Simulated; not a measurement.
Results of a calculation; reference values are marked as such.
Species: Ra66+. Configuration: [Ar] 3d4 (the NIST ground configuration).

Level of theory: scalar-relativistic Kohn-Sham, SCAN, spin-unpolarised, spherical densities, finite nucleus; meta-GGA in the generalised Kohn-Sham scheme; Fermi nuclear charge, rms radius 5.7211 fm (a radial shooting solver on a logarithmic mesh with Libxc functionals).

Energy parts (eV):
| part | energy |
|---|---|
| total | -553776.04 |
| kinetic | 656311.55 |
| electron-nucleus | -1268950.31 |
| Hartree | 65706.30 |
| exchange-correlation | -6843.58 |

Orbitals (lengths in bohr, moments of r in powers of bohr; r(max) is where P^2 peaks):
| orbital | occ. | eigenvalue (eV) | <r> | <1/r> | r(max) |
|---|---|---|---|---|---|
| 1s | 2 | -109205.9 | 0.01456 | 113.5 | 0.008782 |
| 2s | 2 | -24039.55 | 0.06085 | 26.90 | 0.05150 |
| 2p | 6 | -21035.62 | 0.05599 | 22.96 | 0.04348 |
| 3s | 2 | -9125.146 | 0.1511 | 10.42 | 0.1421 |
| 3p | 6 | -8257.961 | 0.1522 | 9.315 | 0.1425 |
| 3d | 4 | -7555.307 | 0.1362 | 8.689 | 0.1146 |

The highest occupied level is 3d at -7555.3 eV. Summed over all electrons, <r^2> = 0.3311 bohr^2, which gives a Langevin (diamagnetic) susceptibility term of -0.262 x 10^-6 cm^3/mol. For comparison, the ionisation energy in NIST's Atomic Spectra Database is 7720 eV (theoretical). In exact Kohn-Sham theory the highest level is minus the ionisation energy, but local and semilocal functionals leave it too shallow, through self-interaction and a potential that decays too fast; potentials with the right tail come closer. The density falls to 0.001 e/bohr^3 at r = 0.50 bohr. The electron density at the nucleus is 4.82e+06 e/bohr^3 (large components only).

Beside tabulated values, note that spin-unpolarised runs miss the spin-polarisation part of the exchange energy of open shells, and scalar-relativistic runs lack spin-orbit coupling.

Empty levels of this run are not shown, since the potential may be unsettled where no density lies.

Cost: the run behind this took 0.14 s (wall time) on one thread (processor not recorded).
